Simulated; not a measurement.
Trend from Cr2+ to Sg2+: ionisation energy by Delta-SCF between NIST ground configurations, and size. Calculated with a radial shooting solver on a logarithmic mesh with Libxc functionals: scalar-relativistic Kohn-Sham, BLYP, spin-polarised, spherical densities, finite nucleus; open shells are filled with parallel spins first (spin-orbit coupling, left out, can overturn this in heavy ions); Fermi nuclear charge, rms radius of each element as measured or else 0.836 A^(1/3) + 0.57 fm.

species,configuration,IE (eV),NIST (eV),kind,-e(HOMO) (eV),outermost,<r> outermost (bohr)
Cr2+,[Ar] 3d4,31.925,30.96,exp.,23.996 (3d),3d,1.21
Mo2+,[Kr] 4d4,27.558,27.1,semi-emp.,21.649 (4d),4d,1.72
W2+,[Xe] 4f14 5d4,26.181,26.0,semi-emp.,20.682 (5d),5d,1.87
Sg2+,[Rn] 5f14 6d3 7s1,26.466,25.8,semi-emp.,20.838 (6d),7s,2.64

Reference values: NIST Atomic Spectra Database (exp. = measured, semi-emp. = semi-empirical, theory = theoretical value adopted there). Open shells are spherical and high-spin; term and fine-structure splittings are not resolved. Spin-orbit splitting is averaged out at the scalar-relativistic level.

Run times: 8 timed runs behind this took 0.21 to 0.47 s of wall time each (median 0.32 s), on one thread (processor not recorded).
